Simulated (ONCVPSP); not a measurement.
**Building the ONCV potential for Dy (PBE, scalar-relativistic).**

Input for ONCVPSP 4.0.1:

```
# ATOM AND REFERENCE CONFIGURATION
# atsym  z   nc   nv     iexc    psfile
  Dy 66.00    9    5        4      upf
#
#   n    l    f
    1    0    2.00
    2    0    2.00
    2    1    6.00
    3    0    2.00
    3    1    6.00
    3    2   10.00
    4    0    2.00
    4    1    6.00
    4    2   10.00
    4    3   10.00
    5    0    2.00
    5    1    6.00
    5    2    0.50
    6    0    1.50
#
# PSEUDOPOTENTIAL AND OPTIMIZATION
# lmax
    3
#
#   l,   rc,      ep,       ncon, nbas, qcut
    0    2.40    0.00    4    8    5.30
    1    1.65    0.00    3    8    4.50
    2    4.00    0.00    4    9    4.30
    3    1.00    0.00    4    9   16.30
#
# LOCAL POTENTIAL
# lloc, lpopt,  rc(5),   dvloc0
    4    5    0.75    0.00
#
# VANDERBILT-KLEINMAN-BYLANDER PROJECTORs
# l, nproj, debl
    0    2    3.90
    1    2    2.20
    2    2    2.80
    3    2    3.80
#
# MODEL CORE CHARGE
# icmod, fcfact, rcfact
    3    4.00    1.35
#
# LOG DERIVATIVE ANALYSIS
# epsh1, epsh2, depsh
   -3.00    5.00    0.02
#
# OUTPUT GRID
# rlmax, drl
    6.00    0.01
#
# TEST CONFIGURATIONS
# ncnf
    4
# nvcnf
#   n    l    f
    5
    4    3   10.00
    5    0    2.00
    5    1    6.00
    5    2    0.00
    6    0    2.00
#
    5
    4    3   10.00
    5    0    2.00
    5    1    6.00
    5    2    0.00
    6    0    1.00
#
    5
    4    3   10.00
    5    0    2.00
    5    1    6.00
    5    2    0.00
    6    0    0.00
#
    5
    4    3    9.00
    5    0    2.00
    5    1    6.00
    5    2    1.00
    6    0    2.00
#
```

Command:

```bash
oncvpsp.x < Dy.dat > Dy.out
```

The program printed (shortened: citation, most of the input echo, consistency checks and plot data are left out):

```
ONCVPSP  (Optimized Norm-Conservinng Vanderbilt PSeudopotential)
scalar-relativistic version 4.0.1

sratom123: lschfb convergence ERROR n,l,iter=   4   3   4
```

The run stopped because the all-electron bound-state solver failed for one shell.

The run took about 0.07 s on one core of a shared server CPU.
